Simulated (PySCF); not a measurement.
B3LYP has the VWN-RPA correlation part, as in Gaussian. Delta-SCF ions had no search for a lower state. Excitations are Tamm–Dancoff values on a coarser integration grid. The basis has no diffuse functions, so Rydberg states are missing or too high.

Cartesian coordinates (Å):
SMILES: C[N](C)[SnH]([N](C)C)[N](C)C
```xyz
29

C      2.3152     1.3217     0.4812
N      1.7665     0.0300     0.1387
C      2.7483    -1.0249     0.0216
Sn     0.0046    -0.0821    -0.9064
N     -0.7316    -1.8639    -0.2413
C     -0.6344    -2.2103     1.1597
C     -1.8087    -2.5223    -0.9432
N     -1.1215     1.5314    -0.3412
C     -1.5273     1.6807     1.0377
C     -1.1037     2.7620    -1.0959
H      1.5150     2.0752     0.5499
H      2.8199     1.2860     1.4677
H      3.0675     1.6947    -0.2490
H      3.2994    -1.1556     0.9748
H      3.5119    -0.8366    -0.7656
H      2.2586    -1.9851    -0.2057
H      0.0302    -0.1026    -2.6293
H      0.1905    -1.6565     1.6334
H     -0.4299    -3.2927     1.2868
H     -1.5646    -1.9917     1.7294
H     -1.8130    -2.2444    -2.0101
H     -2.8144    -2.2832    -0.5329
H     -1.6970    -3.6244    -0.8941
H     -0.8490     2.3327     1.6316
H     -2.5406     2.1258     1.1060
H     -1.5683     0.7024     1.5419
H     -0.8192     2.5767    -2.1450
H     -2.1064     3.2358    -1.1106
H     -0.3979     3.5212    -0.6901
```
Charge 0, multiplicity 1.

### Question
What is the computed S1 excitation (TDA), HOMO–LUMO gap, vertical ionisation energy (Delta-SCF), S1–T1 gap (TDA), dipole moment, HOMO, S1 oscillator strength and LUMO (B3LYP-D3(BJ)/def2-TZVP // B3LYP-D3(BJ)/def2-SVP run with PySCF)?

### Answer

```yaml
S1 excitation (TDA): 4.50 eV
HOMO–LUMO gap: 5.44 eV
vertical ionisation energy (Delta-SCF): 7.24 eV
S1–T1 gap (TDA): 0.52 eV
dipole_moment: 0.073 e·Å
HOMO: -5.64 eV
S1 oscillator strength: 0.028
LUMO: -0.19 eV
```
